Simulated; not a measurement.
**Energy profile**

The step: C₂H₅BF₂ ([CH3][CH2][B]([F])[F]) + H₂ → BHF₂ ([F][BH][F]) + C₂H₆ (CC); bonds formed: B1–H7, C2–H6; bonds broken: B1–C2, H6–H7 (atoms numbered as in the saddle structure below).

| atom | x (Å) | y (Å) | z (Å) |
| --- | --- | --- | --- |
| B1 | -0.8049 | 1.1233 | 0.1229 |
| C2 | 0.3141 | -0.0421 | -0.5732 |
| C3 | 0.5163 | -1.3463 | 0.1753 |
| F4 | -1.0172 | 2.1327 | -0.7554 |
| F5 | -1.8727 | 0.4615 | 0.6288 |
| H6 | 0.3693 | 0.9023 | 0.5379 |
| H7 | -0.1021 | 1.6244 | 1.1615 |
| H8 | -0.3533 | -0.1661 | -1.4333 |
| H9 | 1.2445 | 0.3708 | -0.9752 |
| H10 | 1.1806 | -1.2231 | 1.0360 |
| H11 | 0.9618 | -2.1068 | -0.4695 |
| H12 | -0.4362 | -1.7309 | 0.5439 |

Electronic energies by CCSD(T) at an estimated basis limit (MP2 extrapolated from triple and quadruple zeta, plus CCSD(T) − MP2 in triple zeta), on PBE0-D4/def2-TZVP structures; C2H7BF2, closed shell; no counterpoise correction. Basis: def2-TZVPP and def2-QZVPP; cores frozen in the correlated methods. Extrapolation: Hartree–Fock as exp(−7.88 √X), correlation as X^−2.97.

**Question.** Give the profile in kJ/mol, counted from the separated reactants. (To be estimated.)

**Answer.** Computed:
```
                                                                                                                                    point  kJ/mol
          separated: C2H5BF2 (linked as [CH3][CH2][B]([F])[F]; B1, C2, C3, F4, F5, H8, H9, H10, H11, H12; singlet) + H2 (H6, H7; singlet)     0.0
                                                                                                                          start structure    -3.4
                                                                                                                                   saddle   196.4
                                                                                                                            end structure   -20.8
separated: BHF2 (linked as [F][BH][F]; B1, F4, F5, H7; singlet) + C2H6 (linked as [CH3][CH3]; C2, C3, H6, H8, H9, H10, H11, H12; singlet)   -14.9
```

The T1 diagnostic stays at or below 0.014.

For scale, one of the runs: CCSD(T)/def2-TZVPP, 253 basis functions, launched by `dft run in.yaml --threads 8 --pin off --events-out ev --progress --plain --max-ram 19148MiB`. The run took 100 s on 8 CPU threads of an Arm Neoverse V1 (shared host), with 6.1 GiB of host memory at its peak.
